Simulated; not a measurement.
Harmonic frequencies (cm⁻¹) at PBE0-D4/def2-TZVP from the program: 58, 97, 107, 186, 199, 273, 626, 711, 736, 1117, 1177, 1208, 1482, 1493, 1502, 3025, 3098, 3105.

Each molecule was computed in one conformer, which needn't be the lowest.

Q: Which molecule is it?
A. `C[O][Ga]([F])[F]`
B. `C[CH2][Ga]([F])[F]`
C. `C#[C][Ga]([F])[F]`
D. `[SiH3][GaH][Cl]`

A: A.

Wall-clock times of runs on species here: PBE0-D4/def2-TZVP vibrational analysis (4 runs), 70 s to 5.2 min each. They ran on 2 to 4 threads of AMD EPYC 7R13 or Arm Neoverse V1 (where recorded). Some shared hosts; development build.
